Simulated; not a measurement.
Compare A (`O[SiH](F)C[SiH3]`) with its isomer B (`CO[SiH](F)[SiH3]`).

Computed with an electronic-structure code on PBE0-D4/def2-TZVP structures; ΔE is electronic, products minus reactants. CBS: MP2 limit from def2 TZ/QZ plus the TZ coupled-cluster correction, frozen cores. DFT in def2-TZVPP. B3LYP here is the variant with VWN-RPA as its local correlation; programs differ in this. Each species was taken in one conformer, which may not be the lowest.

A:

Z-matrix (Å, degrees):
```
Si
F 1 1.601
C 1 1.851 2 107.0
O 1 1.633 2 109.6 3 -123.6
H 1 1.476 2 108.0 3 122.1
Si 3 1.878 1 115.4 2 57.8
H 3 1.096 1 107.9 2 179.4
H 3 1.096 1 109.4 2 -64.5
H 4 0.958 1 119.2 2 67.4
H 6 1.487 3 110.1 1 52.3
H 6 1.485 3 110.4 1 -67.8
H 6 1.487 3 110.3 1 171.9
```

B:

Z-matrix (Å, degrees):
```
C
O 1 1.413
H 1 1.093 2 110.6
H 1 1.096 2 111.5 3 121.2
H 1 1.091 2 108.3 3 -119.2
Si 2 1.629 1 125.1 3 -83.2
Si 6 2.338 2 106.9 1 -171.3
F 6 1.605 2 110.5 1 69.8
H 6 1.490 2 109.5 1 -45.4
H 7 1.487 6 109.9 2 -177.2
H 7 1.486 6 110.3 2 -56.8
H 7 1.487 6 109.4 2 63.6
```

(1) Which isomer does CCSD(T)/CBS put lower? Give the gap. (Estimate.)

(2) Give E(B) − E(A) in kcal/mol with CCSD/def2-TZVPP, PBE0-D4, HF/def2-TZVPP, r2SCAN-D4, B2PLYP, B3LYP-D4, MP2/def2-TZVPP. (Best estimate.)

Largest T1 diagnostic: 0.012.

## Answers

(1) The calculation gave: A, by 28.9 kcal/mol.

(2) Computed: CCSD/def2-TZVPP 28.1, PBE0-D4 26.4, HF/def2-TZVPP 25.9, r2SCAN-D4 27.8, B2PLYP 27.2, B3LYP-D4 25.6, MP2/def2-TZVPP 31.4. None reverses the order clearly.

In def2-TZVPP, CCSD(T) changes the Hartree–Fock value by +2.4 kcal/mol (the triples alone add +0.1 kcal/mol) and MP2 changes it by +5.5 kcal/mol. From PBE to PBE0 (25 % exact exchange), in def2-TZVPP and without D4, E(B) − E(A) moves by +1.8 kcal/mol.

Wall times of runs on species here (12 atoms): PBE0-D4/def2-TZVPP single point (2 runs), 3.5 to 5.5 s each; r2SCAN-D4/def2-TZVPP single point (2 runs), 6 to 7.5 s each; B3LYP-D4/def2-TZVPP single point (2 runs), 5.5 to 9 s each; PBE0-D4/def2-TZVP relaxation (2 runs), 49 to 72 s each; PBE0-D4/def2-TZVP vibrational analysis, 2.8 min; CCSD(T)/def2-TZVPP single point (2 runs), 3.9 to 4.8 min each. They ran on 4 threads of Arm Neoverse V1. The hosts were shared with other jobs. The program was a development build.
